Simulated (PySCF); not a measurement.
Changes within a family of molecules, several properties at once.

PySCF, wB97X-D/def2-SVPD, density fitting, gas phase; each molecule at its own PBE0-D3(BJ)/def2-SVP geometry, one conformer. Singlet excitations by full TDDFT with frozen cores and triplets by Tamm–Dancoff TDDFT. 

Torsions of the conformers computed, which needn't be the lowest (atom-mapped SMILES):
- `[CH2:1]=[CH:2][C:3](=[CH2:4])[F:5]`: C1–C2–C3–C4 180°
- `[CH2:1]=[CH:2][C:3](=[CH2:4])[N:5]=[CH2:6]`: C1–C2–C3–C4 -176°, C2–C3–N5–C6 130°
- `[CH2:1]=[CH:2][C:3](=[CH2:4])[CH2:5][F:6]`: C1–C2–C3–C4 179°, C2–C3–C5–F6 -179°
- `[H]/[N:6]=[CH:5]/[C:3]([CH:2]=[CH2:1])=[CH2:4]`: C1–C2–C3–C4 176°, C2–C3–C5–N6 172°
- `[CH2:1]=[CH:2][C:3](=[CH2:4])[C:5](=[O:6])[N:7]([CH3:8])[CH3:9]`: C1–C2–C3–C4 -178°, C2–C3–C5–O6 -105°, C3–C5–N7–C8 7°
- `[CH2:1]=[CH:2][C:3](=[CH2:4])[O:5][CH:6]=[O:7]`: C1–C2–C3–C4 180°, C2–C3–O5–C6 -176°, C3–O5–C6–O7 0°
- `[CH2:1]=[CH:2][C:3](=[CH2:4])[CH:5]=[O:6]`: C1–C2–C3–C4 180°, C2–C3–C5–O6 -179°
- `[CH2:1]=[CH:2][C:3](=[CH2:4])[NH:5][CH:6]=[O:7]`: C1–C2–C3–C4 180°, C2–C3–N5–C6 180°, C3–N5–C6–O7 0°
- `[CH2:1]=[CH:2][C:3](=[CH2:4])[O:5][CH:6]([CH3:7])[CH3:8]`: C1–C2–C3–C4 180°, C2–C3–O5–C6 179°, C3–O5–C6–C7 157°
- `[CH2:1]=[CH:2][C:3](=[CH2:4])[C:5](=[O:6])[OH:7]`: C1–C2–C3–C4 179°, C2–C3–C5–O6 6°, H–O7–C5–C3 -179°
- `[CH2:1]=[CH:2][C:3](=[CH2:4])[c:5]1[cH:6][cH:7][cH:8][cH:9][cH:10]1`: C1–C2–C3–C4 180°, C2–C3–C5–C6 90°
- `[CH2:1]=[CH:2][C:3](=[CH2:4])[CH:5]([CH3:6])[CH3:7]`: C1–C2–C3–C4 -176°, C2–C3–C5–C6 -158°
- `[CH2:1]=[CH:2][C:3](=[CH2:4])[CH:5]([Cl:6])[Cl:7]`: C1–C2–C3–C4 180°, C2–C3–C5–Cl6 63°

The conformers of `C=CC(=C)C1CCCC1` and `C=CC(=C)N1CCCC1` aren't listed.

Reference: `C=CC(=C)F`, with HOMO energy -8.80 eV, LUMO energy 0.61 eV, lowest singlet excitation 5.87 eV, lowest triplet excitation 3.28 eV and mean polarisability 55.1 au.

Changes against it:

| molecule | Δ HOMO energy (eV) | Δ LUMO energy (eV) | Δ lowest singlet excitation (eV) | Δ lowest triplet excitation (eV) | Δ mean polarisability (au) |
| --- | --- | --- | --- | --- | --- |
| C=CC(=C)C1CCCC1 | +0.38 | +0.33 | -0.11 | +0.02 | +52.1 |
| C=CC(=C)C(=O)N(C)C | +0.14 | -0.06 | -0.58 | -0.07 | +44.3 |
| C=CC(=C)OC=O | -0.01 | -0.09 | -0.23 | +0.02 | +16.5 |
| C=CC(=C)C=O | -0.27 | -0.97 | -2.19 | -0.37 | +12.1 |
| C=CC(=C)NC=O | +0.28 | -0.10 | -0.57 | -0.12 | +22.2 |
| C=CC(=C)OC(C)C | +0.65 | +0.49 | -0.30 | +0.05 | +39.0 |
| C=CC(=C)C(=O)O | -0.11 | -0.65 | -0.86 | -0.23 | +16.2 |
| C=CC(=C)c1ccccc1 | +0.27 | +0.20 | -0.43 | -0.02 | +63.3 |
| C=CC(=C)C(C)C | +0.35 | +0.31 | -0.10 | +0.01 | +33.7 |
| C=CC(=C)C(Cl)Cl | -0.20 | -0.33 | -0.20 | -0.03 | +35.7 |
| C=CC(=C)N1CCCC1 | +1.66 | +0.79 | -1.33 | -0.07 | +50.8 |

Rows whose labels were lost:

```
row  Δ HOMO energy (eV)  Δ LUMO energy (eV)  Δ lowest singlet excitation (eV)  Δ lowest triplet excitation (eV)  Δ mean polarisability (au)
  P               +0.41                0.00                             -1.36                             -0.13                       +18.6
  Q               +0.14               -0.50                             -1.23                             -0.39                       +17.6
  R               +0.03               +0.05                             +0.01                             +0.03                       +11.1
```

Problem. Which row belongs to which of `C=CC(=C)N=C`, `C=CC(=C)CF` and `[H]/N=C/C(=C)C=C`?

Solution. P = `C=CC(=C)N=C`, Q = `[H]/N=C/C(=C)C=C` and R = `C=CC(=C)CF`. P and Q are told apart most clearly by the LUMO energy (0.00 against -0.50 eV); P and R are told apart most clearly by the lowest singlet excitation (-1.36 against +0.01 eV); Q and R are told apart most clearly by the lowest singlet excitation (-1.23 against +0.01 eV); R comes close to the labelled row of `C=CC(=C)OC=O` in every column.

Problem. Fit a straight line for the change of the lowest singlet excitation against that of the lowest triplet excitation over the labelled rows, and test it on P, Q and R.

Solution. Over the 11 labelled rows the slope is 4.36 eV/eV, the intercept -0.31 eV, r = 0.87 and the standard error 0.33 eV. P: predicted -0.87, computed -1.36 eV; Q: predicted -2.01, computed -1.23 eV; R: predicted -0.18, computed +0.01 eV. The mean miss is 0.48 eV, against 0.66 eV for guessing the labelled rows' mean: the line helps only a little.

Time and hardware: 15 timed runs behind this (TDDFT wB97X-D/def2-SVPD; inputs of 10 to 23 atoms) took 22 s to 10 min of wall time each (median 96 s), on one thread of Arm Neoverse V1 or Arm Neoverse V2 (where recorded). Some hosts were shared, so the times are rough.
